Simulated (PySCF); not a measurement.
**Simulated absorption spectrum**

C8H5NO2RuS (singlet state).
SMILES: `[O+]#[C-]->[Ru+]1234(<-[C-]#[O+])([N]=C=S)<-[cH]5[cH]->1[cH]->2[cH-]->3[cH]->45`

The calculation used TDDFT PBE0/def2-SVPD, vertical, gas phase, core orbitals frozen in the response, def2 core potentials past Kr in PySCF 2.14.0, density-fitted response routines. Geometry: PBE0-D3(BJ)/def2-SVP; no solvent, vibrations or thermal averaging. Spin–orbit coupling is left out.

Each state is given a Gaussian of 0.3 eV full width at half maximum, with ε(max) = 2.175×10⁸ f / Δν̃ (Δν̃ the width in cm⁻¹). The width is an assumption, not a result. The curve ends short of the highest state used, and states not computed would add to its high-energy end.

| λ (nm) | ε (L mol⁻¹ cm⁻¹) |
| --- | --- |
| 318.0 | 240 |
| 326.0 | 155 |
| 334.0 | 263 |
| 341.9 | 1022 |
| 349.9 | 2957 |
| 357.9 | 5657 |
| 365.8 | 7473 |
| 373.8 | 7196 |
| 381.8 | 5237 |
| 389.7 | 3015 |
| 397.7 | 1404 |
| 405.6 | 568 |
| 413.6 | 219 |
| 421.6 | 101 |
| 429.5 | 63 |
| 437.5 | 44 |
| 445.5 | 29 |
| 453.4 | 18 |
| 461.4 | 9 |
| 469.4 | 5 |
| 477.3 | 2 |
| 485.3 | 1 |
| 493.2 | 0 |
| 501.2 | 0 |

(1) Locate the maxima and give the states behind the curve.

(2) Does any computed singlet lie in the visible range?

(3) On this curve, what absorbance would a 10⁻³ mol/L sample give at 355 nm over a 1 cm path?

Results:

(1) 369 nm (3.36 eV), ε about 7600, made up of S2 (29%) and S3 (71%) (ε in L mol⁻¹ cm⁻¹; maxima over ε = 5, shares over 10%). At its high-energy end, 3.90 eV, the curve is still rising (ε about 240, from S5). The states used: S1 2.92 eV (f 0.0006); S2 3.31 eV (f 0.027); S3 3.38 eV (f 0.061); S4 3.59 eV (f 0.0001); S5 3.95 eV (f 0.0027); S6 4.16 eV (f 0.0001); S7 4.19 eV (f 0.0023); S8 4.37 eV (f 0.0033); S9 4.39 eV (f 0.0003); S10 4.50 eV (f 0.0005).

(2) S1 lies in the visible range (380 to 750 nm), at 424 nm, f = 0.0006; light of that wavelength is violet, and its complementary colour is yellow-green; a Tamm–Dancoff triplet lies at 469 nm, without intensity as long as spin–orbit coupling is left out.

(3) 355 nm is 3.493 eV, where ε is about 4700 L mol⁻¹ cm⁻¹, so A = ε c l ≈ 4.7 (Beer–Lambert, with the gas-phase spectrum and the assumed width).

Time: 5.3 min wall (grids of density and orbitals included); peak memory 1.6 GiB. Hardware: AMD EPYC, one thread, shared host.
